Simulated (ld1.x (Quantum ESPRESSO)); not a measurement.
# Before and after: TM potential for Pa

```json
{
  "Element": "Pa",
  "Generator": "ld1.x (Quantum ESPRESSO) 7.5",
  "Type": "norm-conserving Troullier–Martins (Kleinman–Bylander form)",
  "Functional": "PBE",
  "Relativity": "fully relativistic",
  "Frozen core": "[Rn]",
  "Valence charge": "5",
  "Reference configuration": "5f2 6d1 7s1.5 7p0 (charge +0.5)",
  "Partial waves": "7p (bound, empty): rc 3.20 bohr; 6d (bound): rc 2.95 bohr; 5f (bound): rc 1.75 bohr; 7s (bound): rc 3.25 bohr",
  "Local potential": "the s channel",
  "Core correction": "none"
}
```

Open shells are filled in proportion to 2j + 1 (rel_dist='average').

All-electron outer shells of the reference configuration (PBE, scalar-relativistic, ld1.x):

| shell | level (eV) | outermost node (bohr) | outermost maximum (bohr) |
| --- | --- | --- | --- |
| 6s | -48.52 | 0.80 | 1.39 |
| 6p | -25.25 | 0.91 | 1.65 |
| 7s | -6.57 | 1.79 | 3.50 |
| 5f | -5.18 | 0.45 | 1.11 |
| 6d | -4.98 | 1.10 | 2.43 |
| 7p | -3.14 | 2.25 | 4.72 |

Change: wave 5f (bound): rc 1.75 bohr becomes 5f (bound): rc 2.24 bohr.

Cutoffs: the cutoffs (Ry, on a coarse ladder) from which the occupation-weighted sum of valence levels, in a spherical-Bessel basis at the reference potential, stays within 10 and 1 mRy of its value at 400 Ry; they do not see the model core or the augmentation charge, which bear on the density cutoff. Errors are all-electron minus pseudo energies relative to the spin-unpolarised reference configuration.

Task: How do hardness, ghosts and transferability respond?

Result: The potential gets softer (80 Ry and 100 Ry → 60 Ry and 70 Ry); both files keep a bound ghost (p); of the 7 tests that both files solve, the error grows in 1 and shrinks in 2 by more than 15 % and 0.3 meV (median size 52.8 → 55.0 meV). A larger radius leaves more room for a smooth pseudo-wave, so fewer plane waves are needed.

| quantity | base | changed |
| --- | --- | --- |
| cutoff, loose | 80 Ry | 60 Ry |
| cutoff, tight | 100 Ry | 70 Ry |
| loose cutoff by channel (10 mRy a level) | d 8 Ry, f 80 Ry, s 6 Ry | d 8 Ry, f 55 Ry, s 6 Ry |
| bound ghosts | p1/2, p3/2 | p1/2, p3/2 |
| error for 5f2 6d1 7s2 7p0, meV [ΔE -2.68 eV] | +1.6 | +1.6 |
| error for 5f2 6d1 7s1 7p0, meV [ΔE 3.92 eV] | +5.3 | +5.4 |
| error for 5f2 6d1 7s0 7p0, meV [ΔE 15.74 eV] | +151 | +151 |
| error for 5f3 6d0 7s1 7p0, meV [ΔE 4.41 eV] | -131 | -55 |
| error for 5f1 6d2 7s2 7p0, meV [ΔE -1.84 eV] | -19 | +91 |
| error for 5f1 6d0 7s0 7p0, meV [ΔE 64.36 eV] | -172 | -74 |
| error for 5f2 6d1 7s0 7p2, meV [ΔE 3.55 eV] | +53 | +54 |
| s: phases at 3.56 bohr within 0.05 rad from the reference energy up to (Ry; the scan ends near 5) | 1.1 | 1.1 |
| p1/2: phases at 3.56 bohr within 0.05 rad from the reference energy up to (Ry; the scan ends near 5) | 0.1 | 0.1 |
| p3/2: phases at 3.56 bohr within 0.05 rad from the reference energy up to (Ry; the scan ends near 5) | 0.1 | 0.1 |
| d3/2: phases at 3.56 bohr within 0.05 rad from the reference energy up to (Ry; the scan ends near 5) | 0.9 | 0.9 |
| d5/2: phases at 3.56 bohr within 0.05 rad from the reference energy up to (Ry; the scan ends near 5) | 1.1 | 1.1 |
| f5/2: phases at 3.56 bohr within 0.05 rad from the reference energy up to (Ry; the scan ends near 5) | 0.0 | 0.0 |
| f7/2: phases at 3.56 bohr within 0.05 rad from the reference energy up to (Ry; the scan ends near 5) | 0.1 | 0.1 |

 A true bound ghost makes a file unfit for plane-wave use even where its test errors are small: the radial tests pick states by their node count and pass the ghost by.

Two timed runs behind this needed 2.6 s of wall time each, on one thread (processor not recorded).
